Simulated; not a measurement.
Compare A (`B1CCN1`) with its isomer B (`CB1CN1`).

Calculated with an electronic-structure code (gas phase, PBE0-D4/def2-TZVP geometries, no zero-point term in ΔE). CBS: MP2 limit from def2 TZ/QZ plus the TZ coupled-cluster correction, frozen cores. Functionals use def2-TZVPP. B3LYP here is the variant with VWN-RPA as its local correlation; programs differ in this.

Q: Which isomer does CCSD(T)/CBS put lower? Give the gap. (Estimate.)

A: the program gave: A, by 47.4 kJ/mol.

Q: Give E(B) − E(A) in kJ/mol with r2SCAN-D4, LDA (SPW92), B3LYP, ωB97M-V, PBE0-D4, PBE-D4, CCSD/def2-TZVPP. (Estimate.)

A: The calculation gave: r2SCAN-D4 37.1, LDA (SPW92) 44.6, B3LYP 36.7, ωB97M-V 42.7, PBE0-D4 42.7, PBE-D4 38.5, CCSD/def2-TZVPP 48.6. None reverses the order clearly.

Q: Does the order hold for the free energy at 298.15 K (harmonic terms from PBE0-D4)? (An estimate is asked.)

A: Computed: Yes: G(B) − G(A) = +37.4 kJ/mol.

Largest T1 diagnostic: 0.013.

From BLYP to BHLYP (50 % exact exchange), in def2-TZVPP and without D4, E(B) − E(A) moves by +11.1 kJ/mol. Leaving LDA and LC-ωPBE aside and taking each functional with its dispersion term where it has one, the values, not all of them listed here, spread over 13.4 kJ/mol, from B97M-V to PBE-QIDH. LDA lies +7.6 kJ/mol from PBE without D4.

Wall-clock times of runs on species here (10 atoms): PBE0-D4/def2-TZVPP single point (2 runs), 1.9 to 2.8 s each; PBE0-D4/def2-TZVP vibrational analysis (2 runs), 79 s to 2 min each. They ran on 2 threads of AMD EPYC 9B14 or Arm Neoverse V1. The hosts were shared with other jobs. The program was a development build.
